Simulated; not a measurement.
The numbers below are computed, except where a source is named.
Rf+, 103 electrons, occupied as [Rn] 5f12 6d5 (not the ground configuration). Level of theory: Dirac Kohn-Sham, LDA (Slater exchange, Perdew-Wang correlation), spin-unpolarised, spherical densities, finite nucleus; open shells fill j = l - 1/2 first; Fermi nuclear charge, rms radius 5.95 fm (estimated from 0.836 A^(1/3) + 0.57 fm) (a radial shooting solver on a logarithmic mesh with Libxc functionals).

Radial electron density D(r) = 4 pi r^2 rho(r):

r (bohr),D(r) (e/bohr)
0.001667,78.95
0.00226,104.1
0.003087,132.0
0.004217,157.3
0.005715,172.9
0.007808,174.1
0.01067,161.6
0.01446,150.5
0.01975,161.0
0.02698,192.6
0.03657,206.8
0.04996,181.9
0.06825,173.8
0.0925,205.0
0.1264,180.2
0.1726,137.8
0.234,157.5
0.3196,113.2
0.4367,61.38
0.5918,57.74
0.8085,38.90
1.105,21.52
1.497,11.37
2.045,4.698
2.794,1.641
3.786,0.4661
5.173,0.07355
7.067,0.004758

D(r) has 5 maxima, at r = 0.00682, 0.0349, 0.0994, 0.238, 0.529 bohr, and minima at 0.0150, 0.0615, 0.173, 0.496 bohr, inside which lie 2.15, 10.74, 30.30, 64.44 electrons.

The calculation behind this took 0.21 s on one thread (processor not recorded).
